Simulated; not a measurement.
Born–Oppenheimer molecular dynamics of CH₄ClNSi (8 atoms, charge 0, multiplicity 1). It starts from a relaxed structure.

Level of theory: RKS PBE0-D4/6-31G.

| Quantity | Value |
| --- | --- |
| ensemble | NVT, Langevin thermostat |
| time step | 0.5 fs |
| steps asked | 600 |
| set temperature | 700 K |
| friction | 0.001 /fs |
| temperature schedule | 150 steps to 700 K, then 450 steps to 1400 K |
| seed | 949979 |

Frames 0.5 fs apart, positions in Å, forces in eV/Å.

Velocities at 155.0 fs (Å/ps):

```
C 1.06 -6.24 -1.89
N -0.16 2.39 -2.68
Si -1.13 9.16 4.41
Cl 0.46 -2.47 -0.42
H 16.56 1.67 -16.96
H 23.17 -29.50 7.38
H -17.37 -2.51 -3.59
H -22.67 9.44 33.99
```

```xyz
8
Properties=species:S:1:pos:R:3:forces:R:3 time_fs=155.0 energy_less_start_eV=0.382 T=402
C -1.046 0.467 -0.910 0.43 -0.48 -1.25
N -0.626 0.672 0.278 -0.53 -0.19 -0.25
Si 0.793 -0.221 0.895 1.94 -1.46 -0.38
Cl 0.304 -2.398 1.532 0.17 1.49 -0.27
H -0.619 -0.200 -1.699 0.21 -0.04 0.80
H -1.874 0.987 -1.348 -0.76 0.73 0.34
H 1.416 0.575 2.006 -0.28 -0.30 0.10
H 1.936 -0.489 -0.223 -1.17 0.26 0.90
8
Properties=species:S:1:pos:R:3:forces:R:3 time_fs=155.5 energy_less_start_eV=0.382 T=405
C -1.045 0.464 -0.911 0.96 -0.79 -1.13
N -0.626 0.673 0.277 -0.55 -0.22 -0.24
Si 0.792 -0.216 0.897 1.74 -1.56 -0.38
Cl 0.304 -2.399 1.532 0.17 1.52 -0.27
H -0.611 -0.199 -1.707 0.17 0.01 0.92
H -1.864 0.973 -1.343 -1.25 1.02 0.10
H 1.407 0.573 2.003 -0.21 -0.21 0.24
H 1.923 -0.484 -0.205 -1.03 0.23 0.76
8
Properties=species:S:1:pos:R:3:forces:R:3 time_fs=156.0 energy_less_start_eV=0.383 T=411
C -1.045 0.461 -0.912 1.40 -1.02 -0.98
N -0.627 0.675 0.275 -0.56 -0.25 -0.25
Si 0.792 -0.212 0.900 1.49 -1.65 -0.36
Cl 0.304 -2.400 1.532 0.17 1.54 -0.27
H -0.602 -0.198 -1.712 0.12 0.04 0.99
H -1.857 0.961 -1.338 -1.65 1.25 -0.11
H 1.397 0.570 2.001 -0.13 -0.10 0.40
H 1.908 -0.478 -0.184 -0.85 0.19 0.58
8
Properties=species:S:1:pos:R:3:forces:R:3 time_fs=156.5 energy_less_start_eV=0.380 T=420
C -1.044 0.457 -0.914 1.66 -1.12 -0.86
N -0.627 0.676 0.274 -0.57 -0.28 -0.25
Si 0.792 -0.207 0.902 1.19 -1.74 -0.30
Cl 0.304 -2.401 1.532 0.17 1.57 -0.28
H -0.592 -0.198 -1.714 0.08 0.06 1.01
H -1.853 0.952 -1.334 -1.87 1.35 -0.25
H 1.387 0.566 1.999 -0.04 0.02 0.57
H 1.892 -0.472 -0.162 -0.62 0.14 0.35
8
Properties=species:S:1:pos:R:3:forces:R:3 time_fs=157.0 energy_less_start_eV=0.372 T=435
C -1.042 0.453 -0.915 1.70 -1.05 -0.79
N -0.628 0.677 0.273 -0.57 -0.31 -0.25
Si 0.792 -0.203 0.904 0.83 -1.80 -0.18
Cl 0.305 -2.402 1.532 0.18 1.59 -0.28
H -0.582 -0.196 -1.714 0.05 0.04 0.99
H -1.855 0.947 -1.331 -1.88 1.32 -0.29
H 1.376 0.563 1.998 0.04 0.13 0.73
H 1.873 -0.466 -0.139 -0.34 0.07 0.07
8
Properties=species:S:1:pos:R:3:forces:R:3 time_fs=157.5 energy_less_start_eV=0.361 T=454
C -1.040 0.449 -0.917 1.50 -0.82 -0.77
N -0.629 0.678 0.271 -0.57 -0.34 -0.24
Si 0.792 -0.199 0.906 0.42 -1.82 0.00
Cl 0.305 -2.403 1.531 0.18 1.61 -0.28
H -0.572 -0.195 -1.711 0.03 0.01 0.92
H -1.861 0.944 -1.330 -1.67 1.15 -0.24
H 1.365 0.560 1.998 0.11 0.22 0.87
H 1.853 -0.460 -0.115 0.01 -0.01 -0.26
8
Properties=species:S:1:pos:R:3:forces:R:3 time_fs=158.0 energy_less_start_eV=0.356 T=464
C -1.038 0.444 -0.919 1.12 -0.48 -0.79
N -0.630 0.679 0.270 -0.56 -0.36 -0.23
Si 0.792 -0.196 0.908 -0.03 -1.81 0.27
Cl 0.306 -2.403 1.531 0.18 1.62 -0.29
H -0.561 -0.194 -1.707 0.02 -0.05 0.81
H -1.871 0.944 -1.329 -1.29 0.88 -0.12
H 1.354 0.559 2.001 0.16 0.30 0.98
H 1.833 -0.453 -0.092 0.40 -0.10 -0.63
8
Properties=species:S:1:pos:R:3:forces:R:3 time_fs=158.5 energy_less_start_eV=0.366 T=460
C -1.035 0.440 -0.921 0.64 -0.08 -0.81
N -0.631 0.680 0.268 -0.54 -0.39 -0.22
Si 0.792 -0.192 0.910 -0.50 -1.76 0.60
Cl 0.306 -2.404 1.531 0.18 1.64 -0.29
H -0.551 -0.193 -1.701 0.01 -0.11 0.67
H -1.883 0.946 -1.328 -0.82 0.56 0.02
H 1.343 0.558 2.006 0.20 0.34 1.05
H 1.814 -0.447 -0.070 0.83 -0.20 -1.02
8
Properties=species:S:1:pos:R:3:forces:R:3 time_fs=159.0 energy_less_start_eV=0.392 T=436
C -1.033 0.435 -0.923 0.12 0.36 -0.78
N -0.632 0.681 0.267 -0.53 -0.41 -0.21
Si 0.791 -0.188 0.912 -0.93 -1.68 0.98
Cl 0.306 -2.405 1.531 0.18 1.65 -0.30
H -0.542 -0.192 -1.693 0.03 -0.20 0.49
H -1.897 0.949 -1.327 -0.33 0.23 0.16
H 1.333 0.559 2.014 0.21 0.35 1.06
H 1.796 -0.441 -0.051 1.25 -0.30 -1.41
8
Properties=species:S:1:pos:R:3:forces:R:3 time_fs=159.5 energy_less_start_eV=0.429 T=398
C -1.030 0.430 -0.926 -0.40 0.80 -0.69
N -0.633 0.682 0.265 -0.52 -0.43 -0.19
Si 0.791 -0.184 0.914 -1.31 -1.57 1.37
Cl 0.307 -2.405 1.531 0.19 1.66 -0.30
H -0.532 -0.191 -1.683 0.06 -0.31 0.28
H -1.912 0.953 -1.326 0.14 -0.09 0.27
H 1.321 0.562 2.025 0.20 0.33 1.02
H 1.782 -0.436 -0.035 1.63 -0.39 -1.76
8
Properties=species:S:1:pos:R:3:forces:R:3 time_fs=160.0 energy_less_start_eV=0.469 T=361
C -1.028 0.426 -0.928 -0.88 1.22 -0.54
N -0.635 0.683 0.263 -0.50 -0.45 -0.17
Si 0.791 -0.181 0.916 -1.59 -1.46 1.72
Cl 0.307 -2.405 1.531 0.19 1.67 -0.30
H -0.522 -0.191 -1.672 0.11 -0.45 0.03
H -1.926 0.957 -1.325 0.56 -0.37 0.35
H 1.310 0.565 2.038 0.18 0.28 0.93
H 1.771 -0.432 -0.023 1.93 -0.45 -2.01
8
Properties=species:S:1:pos:R:3:forces:R:3 time_fs=160.5 energy_less_start_eV=0.500 T=333
C -1.026 0.422 -0.931 -1.28 1.59 -0.34
N -0.636 0.683 0.261 -0.50 -0.46 -0.16
Si 0.790 -0.178 0.918 -1.71 -1.35 1.99
Cl 0.307 -2.406 1.531 0.19 1.68 -0.31
H -0.512 -0.191 -1.661 0.17 -0.58 -0.22
H -1.939 0.959 -1.322 0.91 -0.61 0.39
H 1.300 0.568 2.053 0.14 0.20 0.79
H 1.765 -0.429 -0.016 2.09 -0.48 -2.14
```

Of the whole run (300 fs, mean temperature of the second half 469 K): The schedule's set-point averaged 1167 K over the second half and the system 469 K, so it lags behind the ramp. A run of 0.3 ps of so small a system gives no equilibrium averages. Limits of this set-up: no polarisation functions.

The run took 23 min on 1 thread of Arm Neoverse V1, with other jobs on the host, peak memory 0.12 GiB.
